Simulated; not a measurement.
# Reading a saddle point

A first-order saddle point of SiAsH$_{7}$, singlet, PBE0-D4/def2-TZVP, with one imaginary mode of 1407i cm⁻¹:

```
atom    x (Å)    y (Å)    z (Å)
 Si1  -1.0606  -0.4843  -0.3575
  H2   0.6197  -1.0564  -0.3694
  H3  -1.2599  -1.1141  -1.6974
  H4  -1.9115   0.7361  -0.4132
  H5  -1.5562  -1.3789   0.7176
  H6   1.4084  -0.7824   0.2685
 As7   0.9402   0.7759   0.8677
  H8   1.3623   1.2022  -0.5256
  H9   1.4575   2.1020   1.5094
```

Computed with an electronic-structure code (basis: def2-TZVPP and def2-QZVPP); correlated methods freeze the cores. Filled d shells of the heavier atoms are correlated. The def2 sets are not built for correlating such inner shells, so the correlated values are less sure here. Extrapolation: Hartree–Fock as exp(−7.88 √X), correlation as X^−2.97.

(1) Which contacts change along the imaginary mode, and what lies on either side? (A judgement: the text doesn't fix the answer.)

(2) Which side is lower, and how far does the saddle lie above each? (Judge from chemistry; the value comes from the calculation.)

The T1 diagnostic stays at or below 0.012.

## Answers

(1) Computed: The step is AsH₃ + SiH₄ → SiAsH₅ ([SiH3][AsH2]) + H₂, with the molecules in contact on both sides. Shortening one way: Si1–As7, H2–H6; lengthening the same way: Si1–H2, H6–As7.
```
   pair  one side (Å)  saddle (Å)  other side (Å)
Si1–As7          3.82        2.66            2.37
  H2–H6          3.55        1.05            0.75
 Si1–H2          1.49        1.78            3.65
 H6–As7          1.52        1.73            3.39
```

(2) The calculation gives: The side with Si1–As7, H2–H6 short is lower by 7.2 kJ/mol; the saddle lies 265.1 kJ/mol above it and 257.9 kJ/mol above the other (CCSD(T) at an estimated basis limit (MP2 extrapolated from triple and quadruple zeta, plus CCSD(T) − MP2 in triple zeta); electronic energies).

Labels in which every atom is bracketed show which atoms are joined, not bond orders.

For scale, one of the runs: CCSD(T)/def2-TZVPP, 188 basis functions (an equivalent command: `dft run in.yaml --threads 2`). Time: 31 s of wall clock on 2 CPU threads; the host was shared. Peak host memory: 2 GiB.
